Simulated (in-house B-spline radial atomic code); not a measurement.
Whole-atom quantities along the 50-electron series, configuration [Kr] 4d10 4f4. Breit and QED terms are first order and not part of the total energy; the density at the nucleus is averaged over the nuclear charge. Computed with an all-electron radial atomic-structure program (B-spline basis): Dirac-Hartree-Fock, average of the configuration, finite nuclei.

For ions that NIST doesn't list, the configuration is carried over from the isoelectronic series.

```
  ion    Z  E/Z² (Eh)  Σ<r²> (bohr²)  n(0)/Z³ (bohr⁻³)  Lamb diamagnetic shielding (ppm)  repulsion over attraction  Breit energy (eV)  vacuum polarisation (eV)  Dirac less non-relativistic energy (Eh)
Es49+   99    -3.3027         2.4267            9.9263                           14524.3                   0.084943            1279.25                    -338.2                                 -3393.25
Fm50+  100    -3.3195         2.3554            10.437                             14790                   0.083812            1327.35                   -360.32                                 -3564.98
Md51+  101    -3.3365         2.2869            11.017                           15062.2                   0.082687               1377                   -384.09                                 -3744.71
No52+  102    -3.3537         2.2213            11.637                           15340.8                   0.081568            1428.23                    -409.5                                 -3932.53
Lr53+  103     -3.371         2.1582            12.237                           15625.3                   0.080461            1481.05                   -436.42                                  -4128.3
Rf54+  104          ?              ?                 ?                                 ?                          ?                  ?                         ?                                        ?
Db55+  105    -3.4064         2.0393            13.695                           16217.5                   0.078255            1591.98                   -496.65                                 -4547.72
Sg56+  106    -3.4244         1.9833            14.502                           16525.4                    0.07716            1650.17                   -530.03                                 -4771.75
Bh57+  107    -3.4428         1.9293            15.368                           16841.6                    0.07607            1710.28                   -565.83                                 -5005.91
Hs58+  108    -3.4614         1.8774            16.328                           17167.2                   0.074982            1772.43                   -604.41                                 -5250.98
Mt59+  109    -3.4802         1.8273            17.212                           17500.1                   0.073907            1836.49                   -645.01                                 -5505.87
Ds60+  110          ?              ?                 ?                                 ?                          ?                  ?                         ?                                        ?
Rg61+  111    -3.5189         1.7326            19.364                           18198.7                   0.071755            1971.41                   -736.48                                 -6052.61
Cn62+  112          ?              ?                 ?                                 ?                          ?                  ?                         ?                                        ?
Fl64+  114    -3.5797         1.6025             23.21                           19332.1                   0.068545            2191.86                   -901.06                                 -6970.21
Mc65+  115    -3.6009         1.5621            24.757                           19736.8                   0.067475            2270.73                   -965.02                                 -7305.46
Lv66+  116    -3.6224          1.523            26.343                           20154.6                   0.066409            2352.39                  -1033.41                                 -7655.55
Ts67+  117    -3.6445         1.4852            28.109                           20588.6                    0.06534            2437.15                  -1107.62                                 -8022.66
Og68+  118     -3.667         1.4487            30.017                           21039.1                   0.064271            2525.13                  -1187.76                                 -8407.13
```

Problem. Fill in the row of Rf54+.

Solution. E/Z² (Eh): -3.3886; Σ<r²> (bohr²): 2.0976; n(0)/Z³ (bohr⁻³): 12.941; Lamb diamagnetic shielding (ppm): 15917.7; repulsion over attraction: 0.079355; Breit energy (eV): 1535.63; vacuum polarisation (eV): -465.5; Dirac less non-relativistic energy (Eh): -4333.38.

Problem. Fill in the row of Ds60+.

Solution. E/Z² (Eh): -3.4994; Σ<r²> (bohr²): 1.7791; n(0)/Z³ (bohr⁻³): 18.207; Lamb diamagnetic shielding (ppm): 17843.5; repulsion over attraction: 0.072832; Breit energy (eV): 1902.76; vacuum polarisation (eV): -688.84; Dirac less non-relativistic energy (Eh): -5772.73.

Problem. Fill in the row of Cn62+.

Solution. E/Z² (Eh): -3.5388; Σ<r²> (bohr²): 1.6877; n(0)/Z³ (bohr⁻³): 20.549; Lamb diamagnetic shielding (ppm): 18564.3; repulsion over attraction: 0.070684; Breit energy (eV): 2042.36; vacuum polarisation (eV): -787.34; Dirac less non-relativistic energy (Eh): -6344.76.

Problem. With what power of Z does the column «Dirac less non-relativistic energy (Eh)» change over this range?

Solution. A fit of the logarithm of its size against log Z from Z = 99 to 118 has slope 5.16. An unscreened hydrogenic electron would give 4 at low Z; screening makes the apparent power larger near the neutral end, and relativity raises it again at high Z.

Cost: 38 timed runs behind this took 0.05 to 1.5 s of wall time each (median 0.37 s), on one thread (processor not recorded).
